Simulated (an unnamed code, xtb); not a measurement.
## Relative energy of two isomers of C3H7BF2Si

Structure X is `FB(F)C1([SiH3])CC1`, a singlet and structure Y is `FB(F)[C@@H]1CC[SiH2]1`, a singlet. Both are isolated molecules in the gas phase, relaxed with B3LYP-D3(BJ)/def2-SVP; the shapes shown needn't be the lowest conformers.

X (Å):

```xyz
14

C     0.7914   -0.1510   -0.1296
C     1.5566    1.1861   -0.1319
C     0.2511    1.1134    0.5649
B     0.1036   -0.5238   -1.4596
F    -0.0352   -1.7851   -1.8521
F    -0.3858    0.4000   -2.2804
Si    1.4427   -1.5462    0.9462
H     2.0622   -0.9423    2.1646
H     0.3392   -2.4571    1.3666
H     2.4758   -2.3421    0.2229
H     1.6110    1.7311   -1.0783
H     2.4686    1.2381    0.4706
H     0.2419    1.1142    1.6592
H    -0.6104    1.6074    0.1074
```

Y (Å):

```xyz
14

C     0.1779   -0.0140   -0.5022
C    -0.0227   -1.5586   -0.6542
C     1.1519   -2.1322    0.2001
B    -1.0347    0.9031   -0.2568
F    -2.1896    0.4311    0.2061
F    -0.9778    2.2198   -0.4334
Si    1.2455   -0.4389    1.0465
H     0.8594    0.3999   -1.2629
H    -0.0267   -1.8960   -1.7035
H    -0.9906   -1.8498   -0.2175
H     2.0464   -2.3205   -0.4154
H     0.9315   -3.0408    0.7781
H     0.4871   -0.3394    2.3272
H     2.5566    0.2553    1.2034
```

Problem. Estimate E(Y) − E(X) at the level CCSD(T)/def2-SVP + ΔMP2/def2-TZVPP.

Solution. Calculated at CCSD(T)/def2-SVP + ΔMP2/def2-TZVPP: E(Y) − E(X) = −9.6 kcal/mol, so structure Y lies lower.

How the difference moves with the method:

```csv
level,geometry,E(Y) − E(X) (kcal/mol),departure from the last row (kcal/mol),"job, with rough time for the two"
B3LYP-D3(BJ)/def2-SVP,B3LYP-D3(BJ)/def2-SVP,−8.6,+1.1,"optimisation, 76 s"
HF/def2-SVP,B3LYP-D3(BJ)/def2-SVP,−5.9,+3.7,part of the CCSD(T) run
MP2/def2-SVP,B3LYP-D3(BJ)/def2-SVP,−6.1,+3.5,part of the CCSD(T) run
CCSD(T)/def2-SVP,B3LYP-D3(BJ)/def2-SVP,−6.5,+3.2,single point
CCSD(T)/def2-SVP + ΔMP2/def2-TZVPP,B3LYP-D3(BJ)/def2-SVP,−9.6,,"single point, 45 s"
```

As drawn, Y has 1 C–Si, 1 C–H in place of 1 C–C, 1 Si–H. Structure X has a 3-membered ring, Y a 4-membered ring.

The levels shown agree on the order. The largest departure from CCSD(T)/def2-SVP + ΔMP2/def2-TZVPP is that of HF/def2-SVP, 3.7 kcal/mol. Levels run at GFN2-xTB geometries aren't shown. The last row adds to CCSD(T) the change of the MP2 difference between the two basis sets, here −3.2 kcal/mol, a large step that makes the value less sure.

With thermal terms from frequencies at re-optimised GFN2-xTB minima (ideal gas, soft modes damped towards free rotors, one conformer each, 298.15 K, 1 atm): the zero-point term adds +2.1 kcal/mol; ΔH is −7.9 and ΔG −7.3 kcal/mol.

The correlated steps freeze 11 core orbitals. Mirror images aren't counted in ΔG. Run with the unnamed code, xtb 6.7.1; the last row on 4 threads of Arm Neoverse V2 on a shared host.

Wall time of the runs with 14 atoms in the input: unnamed code (10 runs), 0.14 to 51 s each. They ran on 4 threads of Arm Neoverse V2. The times give a sense of scale. The machines were shared, so the times are rough. The unnamed code was a development build.
